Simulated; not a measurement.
Question: Rf IV, configuration [Rn] 5f14 7s1. All-electron calculation, scalar-relativistic Kohn-Sham, PBE, spin-unpolarised, spherical densities, finite nucleus; Fermi nuclear charge, rms radius 5.95 fm (estimated from 0.836 A^(1/3) + 0.57 fm). Program: a radial shooting solver on a logarithmic mesh with Libxc functionals. Some entries of the table are withheld. Estimate them.

orbital  occ.  eigenvalue (Ry)  <r> (bohr)
1s          2        -11588.82     0.01124
2s          2        -2279.026     0.04712
2p          6        -1796.354     0.04576
3s          2        -598.7649      0.1222
3p          6        -468.3206      0.1295
3d         10        -376.1569      0.1187
4s          2        -164.6857      0.2615
4p          6        -122.3136      0.2875
4d         10        -87.18201      0.2969
4f         14        -52.58758      0.2850
5s          2        -40.57831      0.5253
5p          6        -26.82452      0.5998
5d         10        -14.55396      0.6882
6s          2              (1)       1.138
6p          6              (2)       1.433
5f         14         -3.37785      0.9331
7s          1         -2.05720       2.705

Answer: 
(1) 6s eigenvalue (Ry): -7.76531
(2) 6p eigenvalue (Ry): -4.51220

The run behind this took 0.18 s of wall time on one thread (processor not recorded).
